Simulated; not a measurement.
All-electron atom: Pa3+ in [Rn] 5f2. Method: scalar-relativistic Kohn-Sham, LDA (Slater exchange, Perdew-Wang correlation), spin-polarised, spherical densities, point nucleus; open shells are filled with parallel spins first (spin-orbit coupling, left out, can overturn this in heavy ions); computed with a radial shooting solver on a logarithmic mesh with Libxc functionals.

Unscreened Slater integrals over Kohn-Sham orbitals (hartree). They are taken over the spin-up orbitals.

integral      value
F0(5f,5f)   0.61641
F2(5f,5f)   0.30358
F4(5f,5f)   0.19618
F6(5f,5f)   0.14316
F0(5f,6p)   0.53607
F2(5f,6p)   0.25321
G2(5f,6p)   0.18757
G4(5f,6p)   0.13575
F0(5f,6s)   0.60367
G3(5f,6s)   0.20703
F0(5f,5d)   0.74254
F2(5f,5d)   0.33608
F4(5f,5d)   0.21147
G1(5f,5d)   0.38551
G3(5f,5d)   0.23662
G5(5f,5d)   0.16820
F0(6p,6p)   0.49435
F2(6p,6p)   0.27140
F0(6p,6s)   0.53710
G1(6p,6s)   0.33702
F0(6p,5d)   0.60108
F2(6p,5d)   0.20301
G1(6p,5d)  0.061977
G3(6p,5d)  0.058777
F0(6s,6s)   0.59971
F0(6s,5d)   0.70459
G2(6s,5d)   0.12571
F0(5d,5d)   0.99044
F2(5d,5d)   0.52490
F4(5d,5d)   0.35703

Derived for the open shells (J is the average intra-shell exchange parameter used in DFT+U). 5f: F4/F2 = 0.646, F6/F2 = 0.472, J = (286 F2 + 195 F4 + 250 F6)/6435 = 0.02500 hartree.

The run behind this needed 0.35 s of wall time on one thread (processor not recorded).
